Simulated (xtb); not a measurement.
xtb was given this input:
```
$ xtb mol.xyz --gfn 2 --chrg 1 --opt vtight --json

# file mol.xyz
4

C      0.51727293     0.04289876    -0.00178570
N     -0.53319138    -0.00162311    -0.03215480
H      1.62218664    -0.08817759     0.07713020
H     -1.59064848     0.11393153    -0.09568656
```

**Question.** What is the computed total energy at the end of the optimisation (xtb with GFN2-xTB)?

**Answer.** -5.5243 Eh

**Question.** Predict the HOMO-LUMO gap from GFN2-xTB.

**Answer.** 7.43 eV
